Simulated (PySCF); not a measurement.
C₆H₁₄Te, charge +1, doublet, geometry from GFN2-xTB (a state made from the parent by changing its charge; the spin is typed, not shown lowest) (core potentials on Te). Base run: DF-PBE0/def2-SVP in PySCF.

PySCF was given this input:
```python
from pyscf import gto, scf, dft

mol = gto.Mole()
mol.atom = '''
    C     1.833689    1.325901    1.253079
    C     1.638261   -0.137298    0.891903
    C     2.898006   -0.795518    0.365248
    Te    0.028431   -0.330112   -0.623474
    C    -1.658865    0.412050    0.616104
    C    -2.114105    1.751797    0.060323
    C    -2.759178   -0.634839    0.589254
    H     2.205617    1.894829    0.403294
    H     2.578448    1.384008    2.046008
    H     0.920301    1.789616    1.622854
    H     1.240619   -0.691068    1.750106
    H     2.726934   -1.836703    0.093507
    H     3.658303   -0.774378    1.144898
    H     3.294525   -0.263458   -0.498491
    H    -1.249361    0.522684    1.624303
    H    -1.312905    2.489337    0.065041
    H    -2.497959    1.651469   -0.953728
    H    -2.922665    2.127850    0.686862
    H    -2.418127   -1.590680    0.983941
    H    -3.147207   -0.782624   -0.417767
    H    -3.581781   -0.287643    1.214361
'''
mol.basis = 'def2-svp'
mol.ecp = {'Te': 'def2-svp'}
mol.charge = 1
mol.spin = 1
mol.verbose = 4
mol.build()

mf = dft.UKS(mol)
mf.xc = 'pbe0'
mf = mf.density_fit(auxbasis='def2-universal-jkfit')
mf.kernel()
```

Variants of this job, named by their change:

```tsv
change	ΔE vs base (eV)	<S^2>	SCF cycles	outcome
base	0.00	0.755	16	converged
reference = restricted open-shell	0.03	0.750	14	converged
charge = 2; multiplicity = 1	___	0.000	16	converged
charge = 3; multiplicity = 2; reference = restricted open-shell	35.01	0.750	26	converged
charge = 2; multiplicity = 3; reference = restricted open-shell	___	2.000	20	converged
charge = 3; multiplicity = 2	-	-	-	cut at the time limit
charge = 2; multiplicity = 3	14.69	2.005	23	converged
charge = 0; multiplicity = 1	-7.31	0.000	13	converged
charge = 1; multiplicity = 4	4.79	3.762	19	converged
```

Q: Fill in the missing entries.

A: 
- charge = 2; multiplicity = 1, ΔE vs base (eV): 14.48
- charge = 2; multiplicity = 3; reference = restricted open-shell, ΔE vs base (eV): 14.59
For the same state, an unrestricted energy cannot lie above the restricted open-shell one. The unrestricted triplet dication (14.69 eV, against 14.59 eV) has therefore converged on a higher solution.

Open shells are given as the SCF converged; they aren't shown to be the lowest states, and a large step between rows can be another state.

All states are at the same geometry, so the differences are vertical. Another spin state of an ion may lie lower. Anions depend strongly on diffuse functions, and one that lies above the neutral species isn't bound at this level. A row whose <S^2> is well above S(S+1) is a mixture of spin states.
